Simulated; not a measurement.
The numbers below are computed, except where a source is named.
The polonium ion Po80+, 4 electrons, occupied as [He] 2s2 (the NIST ground configuration).

Code: a radial shooting solver on a logarithmic mesh with Libxc functionals. Model: Dirac Kohn-Sham, PBE, spin-unpolarised, spherical densities, point nucleus.

Energy parts (hartree):
total: -9752.5644
kinetic: 12451.3366
electron-nucleus: -22358.9648
Hartree: 237.8985
exchange-correlation: -82.8346

Orbitals (lengths in bohr, moments of r in powers of bohr):
[
 {"orbital": "1s1/2", "occ.": "2", "eigenvalue (hartree)": "-3815.999", "<r^4>": "3.066e-07", "<r>": "0.01547", "small-component weight": "1.04e-01"},
 {"orbital": "2s1/2", "occ.": "2", "eigenvalue (hartree)": "-952.5441", "<r^4>": "0.00003699", "<r>": "0.06212", "small-component weight": "2.59e-02"},
 {"orbital": "2p1/2", "occ.": "0", "eigenvalue (hartree)": "-942.5955", "<r^4>": "0.00002073", "<r>": "0.05041", "small-component weight": "2.57e-02"},
 {"orbital": "2p3/2", "occ.": "0", "eigenvalue (hartree)": "-841.9941", "<r^4>": "0.00003343", "<r>": "0.05883", "small-component weight": "2.29e-02"},
 {"orbital": "3s1/2", "occ.": "0", "eigenvalue (hartree)": "-405.9993", "<r^4>": "0.0008965", "<r>": "0.1467", "small-component weight": "1.10e-02"}
]

The highest occupied level is 2s1/2 at -25920 eV. The density falls to 0.001 e/bohr^3 at r = 0.25 bohr. Summed over all electrons, <r^2> = 0.009901 bohr^2, which gives a Langevin (diamagnetic) susceptibility term of -0.00784 x 10^-6 cm^3/mol.

Cost: the calculation behind this took 0.05 s of wall time on one thread (processor not recorded).
